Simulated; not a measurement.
Coulomb parameter of the 3d shell of the titanium ion Ti2+ in the model configuration [Ar] 3d1 4p1, as a second difference U = [E(n + 0.25) + E(n - 0.25) - 2 E(n)] / (0.25)^2 with all orbitals relaxed. "Bare": the charge of the atom changes with n. "Screened": the 4p shell takes up the change at fixed total charge, which measures U(3d,3d) + U(4p,4p) - 2 U(3d,4p). Method: scalar-relativistic Kohn-Sham, PBEsol, spin-unpolarised, spherical densities, point nucleus; computed with a radial shooting solver on a logarithmic mesh with Libxc functionals. Estimate both.

Answer. U(bare) = 14.870 eV, U(screened by 4p) = 4.255 eV, against the Slater integral F0(3d,3d) = 19.299 eV with frozen orbitals.

Cost: 5 timed runs behind this needed 0.09 s of wall time each, on one thread (processor not recorded).
